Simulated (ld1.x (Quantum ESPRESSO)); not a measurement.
# Scattering properties, RRKJ potential for holmium (Ho)

* Element: holmium (Ho)
* Generator: ld1.x (Quantum ESPRESSO) 7.5
* Type: norm-conserving RRKJ (Kleinman–Bylander form)
* Functional: PBE
* Relativity: fully relativistic
* Frozen core: [Kr] 4d10
* Valence charge: 21
* Reference configuration: 4f11 5s2 5p6 5d0 6s2 6p0
* Partial waves: 5p (bound): rc 2.40 bohr; 5d (bound, empty): rc 3.50 bohr; 4f (bound): rc 1.40 bohr; 5s (bound): rc 1.60 bohr
* Local potential: the s channel
* Core correction: none
* rho0: 0.02

Open shells are filled in proportion to 2j + 1 (rel_dist='average').

Occupied shells without a wave of their own: 6s. They enter only through the test configuration that unscreens the potential.

The phase is arctan(r·u′/u) with u = r·R(r), unwrapped; energies in Ry, scanned from -6 to 5 Ry. A pole is an energy at which the radial function vanishes at the test radius. The pseudo phase is shifted by a multiple of π to meet the all-electron one at the reference energy, and phase errors are pseudo minus all-electron; the curves can meet again beyond the range given. Levels narrower than the energy grid can be missing from the lists of poles. n/a: not evaluated, since a narrow level or a reset projector energy made the automatic matching unsafe.

```json
{"channel": "s", "radius (bohr)": "3.82", "reference energy (Ry)": "-3.70", "poles, all-electron": "0.62, 4.76", "poles, pseudo": "0.54, 4.24", "unbroken range about the reference energy with phases within 0.05 rad": "n/a", "phase error 1 Ry above the reference energy (rad)": "n/a"}
{"channel": "p1/2", "radius (bohr)": "3.82", "reference energy (Ry)": "-2.16", "poles, all-electron": "-2.15, 1.29", "poles, pseudo": "-2.15, -0.76, 1.54", "unbroken range about the reference energy with phases within 0.05 rad": "below -0.9", "phase error 1 Ry above the reference energy (rad)": "-0.006"}
{"channel": "p3/2", "radius (bohr)": "3.82", "reference energy (Ry)": "-1.79", "poles, all-electron": "-1.78, 1.50", "poles, pseudo": "-1.78, 1.45", "unbroken range about the reference energy with phases within 0.05 rad": "below 0.1", "phase error 1 Ry above the reference energy (rad)": "-0.001"}
{"channel": "d3/2", "radius (bohr)": "3.82", "reference energy (Ry)": "-0.09", "poles, all-electron": "0.21, 2.98", "poles, pseudo": "0.22, 3.46", "unbroken range about the reference energy with phases within 0.05 rad": "below 0.9", "phase error 1 Ry above the reference energy (rad)": "+0.045"}
{"channel": "d5/2", "radius (bohr)": "3.82", "reference energy (Ry)": "-0.07", "poles, all-electron": "0.25, 3.04", "poles, pseudo": "0.26, 3.48", "unbroken range about the reference energy with phases within 0.05 rad": "below 1.0", "phase error 1 Ry above the reference energy (rad)": "+0.038"}
{"channel": "f5/2", "radius (bohr)": "3.82", "reference energy (Ry)": "-0.27", "poles, all-electron": "2.11", "poles, pseudo": "2.15", "unbroken range about the reference energy with phases within 0.05 rad": "n/a", "phase error 1 Ry above the reference energy (rad)": "n/a"}
{"channel": "f7/2", "radius (bohr)": "3.82", "reference energy (Ry)": "-0.20", "poles, all-electron": "-0.18, 2.12", "poles, pseudo": "-0.18, 2.16", "unbroken range about the reference energy with phases within 0.05 rad": "below 3.1", "phase error 1 Ry above the reference energy (rad)": "+0.010"}
```

A Bessel basis up to 400 Ry misses an occupied level by 0.46 Ry, so cutoffs and ghosts were not judged.

Phases in the p1/2 channel:

```
E (Ry)  all-electron   pseudo
 -6.00         1.460    1.460
 -5.74         1.458    1.458
 -5.48         1.455    1.455
 -5.22         1.452    1.452
 -4.96         1.448    1.448
 -4.70         1.445    1.445
 -4.44         1.441    1.441
 -4.18         1.436    1.436
 -3.92         1.431    1.431
 -3.66         1.426    1.426
 -3.40         1.419    1.419
 -3.14         1.412    1.412
 -2.88         1.403    1.403
 -2.62         1.391    1.391
 -2.36         1.370    1.370
 -2.10        -1.716   -1.716
 -1.84        -1.770   -1.771
 -1.58        -1.795   -1.796
 -1.32        -1.823   -1.826
 -1.06        -1.861   -1.873
 -0.80        -1.917   -2.395
 -0.54        -2.014   -5.083
 -0.28        -2.221   -5.247
 -0.02        -2.819   -5.628
  0.24        -3.915   -6.625
  0.50        -4.384   -7.362
  0.76        -4.559   -7.618
  1.02        -4.650   -7.735
  1.28        -4.710   -7.805
  1.54        -4.757   -7.854
  1.80        -4.801   -7.895
  2.06        -4.849   -7.932
  2.32        -4.910   -7.972
  2.58        -5.006   -8.021
  2.84        -5.202   -8.089
  3.10        -5.794   -8.205
  3.36        -6.981   -8.466
  3.62        -7.449   -9.276
  3.88        -7.612  -10.286
  4.14        -7.693  -10.627
  4.40        -7.743  -10.762
  4.66        -7.777  -10.834
  4.92        -7.803  -10.880
```

Run time: the calculation behind this needed 15 s (wall time) on one thread (processor not recorded).
